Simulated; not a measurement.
```yaml
crystal:
  periodic: [false, false, false]
  atoms:
    - {symbol: Sr, position_ang: [0.517703, 3.963376, -0.058826]}
    - {symbol: Sr, position_ang: [2.051221, -0.252028, 0.639939]}
    - {symbol: Sr, position_ang: [-2.885415, 5.674730, -0.236237]}
    - {symbol: Sr, position_ang: [2.894452, -5.672752, 0.124947]}
    - {symbol: Sr, position_ang: [-2.127172, 0.242209, 0.318882]}
    - {symbol: Sr, position_ang: [-0.497214, -3.961826, -0.207377]}
    - {symbol: S, position_ang: [0.483750, -6.642118, -0.223856]}
    - {symbol: S, position_ang: [-2.268344, 3.025713, -0.156872]}
    - {symbol: S, position_ang: [2.269575, -3.024557, 0.134429]}
    - {symbol: S, position_ang: [-0.450857, 6.645521, -0.179938]}
    - {symbol: S, position_ang: [-2.708683, -2.314327, -0.314885]}
    - {symbol: S, position_ang: [2.720982, 2.316049, 0.159783]}
basis:
  gaussian: {orbitals: def2-TZVPD, initial_orbitals: start.molden}
total_charge: -1
magnetization: {spin_polarized: true, initial_magnetization: 1}
hamiltonian: {xc: pbe0, dispersion: d4}
scf: {omitted_lower_state_checks: [starts]}
output: {orbitals: {seedname: orbitals}}
```

The file start.molden holds the orbitals of an earlier run on this structure, at another level or in another basis.

```sh
$ dft run in.yaml --threads 4 --pin off --events-out ev --progress --plain --max-ram 6963MiB
```

Q: Does this run fit into the memory that it is given?

A: No. It has 474 basis functions, and the program plans for 9 GiB where 7 GiB are given.

Time and hardware: the PBE0-D4/def2-TZVPD single point behind this (12 atoms in its input) lasted 27 s of wall time on 4 threads of Intel Xeon at 2.5 GHz. The host was shared, so the time is rough. The program was a development build.
